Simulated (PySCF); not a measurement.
Someone meant to run CASSCF(7,5)/def2-SVP (PySCF) on F₂Sb (SMILES [F][Sb][F]), doublet, geometry from GFN2-xTB (the spin is typed, not shown lowest) (core potentials on Sb).

Input for PySCF:
```python
from pyscf import gto, scf, mcscf
import numpy

mol = gto.Mole()
mol.atom = '''
    Sb    0.27893342    0.18514503    0.16032854
    F    -0.96515807    0.53547496   -1.37420559
    F    -0.61546463   -1.58463011    0.46567719
'''
mol.basis = 'def2-svp'
mol.ecp = {'Sb': 'def2-svp'}
mol.spin = 1
mol.verbose = 4
mol.build()

mf = scf.ROHF(mol)
mf.kernel()
mc = mcscf.CASSCF(mf, 5, 7)
mc.fix_spin_(ss=0.75)
mc.max_cycle_macro = 1
mc.kernel()
occ = numpy.linalg.eigvalsh(mc.fcisolver.make_rdm1(mc.ci, mc.ncas, mc.nelecas))[::-1]
ss = mc.fcisolver.spin_square(mc.ci, mc.ncas, mc.nelecas)[0]
print('natural occupations', occ.round(4), ' <S^2>', round(ss, 4))
```

What the program printed (banner, timings and long lists left out):

```
******** <class 'pyscf.mcscf.mc1step.CASSCF'> ********
CAS (4e+3e, 5o), ncore = 17, nvir = 32
max_cycle_macro = 1
max_cycle_micro = 4
conv_tol = 1e-07
conv_tol_grad = None
orbital rotation max_stepsize = 0.02
orbital rotation threshold for CI restart = 0.01
augmented hessian ah_max_cycle = 30
augmented hessian ah_conv_tol = 1e-12
augmented hessian ah_linear dependence = 1e-14
augmented hessian ah_level shift = 1e-08
augmented hessian ah_start_tol = 2.5
augmented hessian ah_start_cycle = 3
augmented hessian ah_grad_trust_region = 3
kf_trust_region = 3
kf_interval = 4
ci_response_space = 4
ci_grad_trust_region = 3
with_dep4 0
natorb = False
canonicalization = True
sorting_mo_energy = False
ao2mo_level = 2
internal_rotation = False
******** <class 'pyscf.fci.addons.SpinPenaltyFCISolver'> ********
max. cycles = 50
conv_tol = 1e-08
davidson only = True
linear dependence = 1e-12
level shift = 0.001
max iter space = 12
nroots = 1
pspace_size = 400
spin = None
CASCI E = -437.988389673530  S^2 = 0.7500000
Set conv_tol_grad to 0.000316228
macro iter   1 ( 21 JK    4 micro), CASSCF E = -437.991785659007  dE = -3.39598548e-03  S^2 = 0.7500000
               |grad[o]|=0.0126  |grad[c]|=0.00921  |ddm|=0.0102  |maxRot[o]|=0.224
1-step CASSCF not converged,   1 macro ( 21 JK   4 micro) steps
CASSCF canonicalization
Density matrix diagonal elements [1.99941563 1.99996851 1.97943232 1.00057498 0.02060856]
CASSCF energy = -437.991785659007
CASCI E = -437.991785659007  E(CI) = -11.0201936765772  S^2 = 0.7500000
natural occupations [2.     1.9994 1.9794 1.0006 0.0206]  <S^2> 0.75
```

**Question.** Find the mistake and give the fix.

**Answer.** max_cycle_macro is too small. The run doesn't converge: `1-step CASSCF not converged,   1 macro ( 21 JK   4 micro) steps`. Mend: leave the default.
```diff
 mc.fix_spin_(ss=0.75)
-mc.max_cycle_macro = 1
 mc.kernel()
```
The mended run converges to -438.01009 Eh.
